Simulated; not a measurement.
Ideal-gas functions of BH4OSb (`O[BH][SbH2]`) at 600 K and 1 bar, from a frequency run at PBE0-D4/def2-TZVP.

Molar mass 152.6 g/mol, point group C1 (symmetry number 1), electronic degeneracy 1, moments of inertia 15.386, 191.151, 200.91 u Å². Harmonic wavenumbers (cm⁻¹, unscaled): 118, 220, 422, 424, 617, 653, 821, 859, 988, 1161, 1349, 1936, 1969, 2605, 3860.

Use S(trans) = R[1.5 ln M + 2.5 ln T − 1.1517]; rotational temperatures θ = 24.2544 K / I; S(rot) = R[ln(√π/σ · √(T³/θAθBθC)) + 1.5]; for each mode x = 1.438777 ν̃/T, S = R[x/(eˣ − 1) − ln(1 − e⁻ˣ)] and H = RT x/(eˣ − 1); 1 cm⁻¹ = 0.0119627 kJ/mol; R = 8.31446 J/(mol·K).

Problem. By hand: the entropy, in J/(mol·K).

Solution. Translation 186.1. Rotation: θ = 1.5764, 0.1269, 0.1207 K, giving 112.5. Vibration, mode by mode: 18.84, 13.73, 8.56, 8.53, 5.78, 5.39, 3.91, 3.64, 2.85, 2.05, 1.44, 0.46, 0.43, 0.12, 0.01, in all 75.7. Electronic 0.0. Sum 374.3 J/(mol·K).

Problem. By hand: H − E and G − E in kJ/mol, counted from the electronic energy.

Solution. Zero-point energy ½ × 18002 × 0.0119627 = 107.7; thermal vibration 24.5; translation, rotation and pV give 4 RT = 20.0. H − E = 152.2 kJ/mol, and G − E = 152.2 − 600 × 374.3/1000 = -72.4 kJ/mol.

Vibration gives 20 % of the entropy, 18.8 J/(mol·K) of it from the mode under 150 cm⁻¹: soft modes count most, and the harmonic formula is weakest for them. The sum counts one conformer and one mirror image; others add a mixing term.

Wall times of runs on this molecule (7 atoms): PBE0-D4/def2-TZVP relaxation, 26 s; PBE0-D4/def2-TZVP vibrational analysis, 78 s. They ran on 2 threads of Arm Neoverse V1. The hosts were shared, and the program was a development build.
